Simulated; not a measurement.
C₂H₅CuN₂⁺, that is Cu(CNMe)(NH2) with one electron fewer. The state is a doublet with charge 1. Geometry r2SCAN-D4/def2-SVP, that of the neutral singlet; atoms count from 1.

```xyz
10

Cu   -0.833   -0.894    1.166
C    -0.016    0.038   -0.110
N     0.553    0.660   -0.935
C     1.212    1.401   -1.930
H     1.678    2.298   -1.494
H     0.501    1.717   -2.710
H     1.999    0.790   -2.399
N    -1.687   -1.841    2.434
H    -1.372   -2.773    2.698
H    -2.035   -1.395    3.281
```

Problem. Estimate the Mulliken populations from the PBE0/def2-TZVP orbitals of the program.

Solution. 
```
atom  charge (e)  spin (α − β)  d electrons
 Cu1        0.30          0.12         9.63
  C2       -0.10         -0.02            –
  N3        0.10          0.02            –
  C4       -0.27          0.00            –
  H5        0.20          0.00            –
  H6        0.20          0.00            –
  H7        0.20          0.00            –
  N8       -0.24          0.93            –
  H9        0.31         -0.03            –
 H10        0.31         -0.03            –
```
Mulliken values depend strongly on the basis.

Problem. Where does the spin sit?

Solution. Summed by element: Cu 0.12, C -0.02, N 0.95, H -0.05, of 1 unpaired in all. Largest on single atoms: N8 0.93, Cu1 0.12, H9 -0.03.

Problem. And the Mayer bond orders between heavy atoms (over 0.3)?

Solution. Cu1–C2 0.72 (1.78 Å); Cu1–N8 0.94 (1.80 Å); C2–N3 2.49 (1.18 Å); N3–C4 0.91 (1.40 Å).
